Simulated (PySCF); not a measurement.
A species of formula C5H4O2 has this rotational fingerprint, computed with PySCF, PBE0-D3(BJ)/def2-SVP geometry optimisation, gas phase:

```
Rotational constants : A = 3988, B = 2061, C = 1370 MHz
Dipole components    : |μa| = 0.98 D, |μb| = 2.12 D, |μc| = 0.00 D
Inertial defect      : -3.13 u·Å²
κ                    : -0.47
```

Question: Which candidate fits, each taken in the one conformer that was computed?
A. `[CH:1]#[C:2]/[CH:3]=[CH:4]/[C:5](=[O:6])[OH:7]` with C3–C4–C5–O6 0°, C4–C5–O7–H 180°
B. 4-cyclopentene-1,3-dione (`O=C1C=CC(=O)C1`)
C. `O=c1cccco1` (2H-pyran-2-one)
D. `[CH3:1][c:2]1[c:3]([CH:4]=[O:5])[c:6]1=[O:7]` with C2–C3–C4–O5 0°

Answer: D. It is Cc1c(C=O)c1=O, an asymmetric top, point group Cs. The candidates at the same level (rigid rotor, commonest isotopes):

```csv
SMILES,A (MHz),B (MHz),C (MHz),μa (D),μb (D),μc (D),Δ (u·Å²),point group,rotor
O=C1C=CC(=O)C1,6711,2209,1679,0.00,1.54,0.00,-3.15,C2v,asymmetric top
C#C/C=C/C(=O)O,10487,1206,1082,0.58,1.33,0.00,0.00,Cs,near-prolate asymmetric top
Cc1c(C=O)c1=O,3988,2061,1370,0.98,2.12,0.00,-3.13,Cs,asymmetric top
O=c1cccco1,5741,2884,1920,4.44,0.69,0.00,0.00,Cs,asymmetric top
```

`O=c1cccco1` has A 44 % too high; `C#C/C=C/C(=O)O` has A 163 % too high; `O=C1C=CC(=O)C1` has A 68 % too high. In the right answer the mirror of this Cs structure is the ab plane, so μc vanishes by symmetry. No structure here is proved a minimum.

Timing: 4 timed runs behind this (PBE0-D3(BJ)/def2-SVP geometry optimisation; inputs of 11 atoms) took 18 s to 1.8 min of wall time each, on one thread of Arm Neoverse V2 (where recorded). Some hosts were shared, so the times are rough.
